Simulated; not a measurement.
Polarisabilities and homonuclear dispersion coefficients (atomic units). Level of theory: scalar-relativistic Kohn-Sham, PBE, spin-unpolarised, spherical densities, finite nucleus; Fermi nuclear charge, rms radius of each element as measured or else 0.836 A^(1/3) + 0.57 fm (a radial shooting solver on a logarithmic mesh with Libxc functionals). Response by self-consistent Sternheimer equations with the Hartree and adiabatic LDA kernel, the relativistic mass of each level held fixed and spin-orbit coupling left out. For heavy and open-shell atoms this level of theory can miss by tens of per cent. "Uncoupled" leaves out the induced potential. Quadrupole and octupole values are given only where no p, d or f shell is open.

species,configuration,alpha1 (bohr^3),"alpha1, uncoupled",alpha2 (bohr^5),alpha3 (bohr^7),C6,C8,recommended alpha1
Es2+,[Rn] 5f11,10.63,26.39,-,-,75.81,-,-
Tm+,[Xe] 4f13 6s1,58.54,94.09,-,-,455.3,-,-
Ra,[Rn] 7s2,231.7,402.5,7614,216100,4497,693100,246 +/- 4
Es,[Rn] 5f11 7s2,121.7,218.0,-,-,1744,-,118 +/- 20
Sb3+,[Kr] 4d10 5s2,10.21,19.03,29.30,165.7,48.80,840.8,-
Bh3+,[Rn] 5f14 6d4,10.95,17.48,-,-,77.07,-,-
Cl,[Ne] 3s2 3p5,15.86,23.72,-,-,100.5,-,14.6 +/- 0.1
N2+,[He] 2s2 2p1,2.478,4.161,-,-,3.535,-,-

Recommended values: Schwerdtfeger and Nagle, table of static dipole polarisabilities (2023 update), measured or computed.

Beside tabulated values, note that spin-unpolarised runs miss the spin-polarisation part of the exchange energy of open shells.

Run times: 8 timed runs behind this took 0.21 to 1.1 s of wall time each (median 0.82 s), on one thread (processor not recorded).
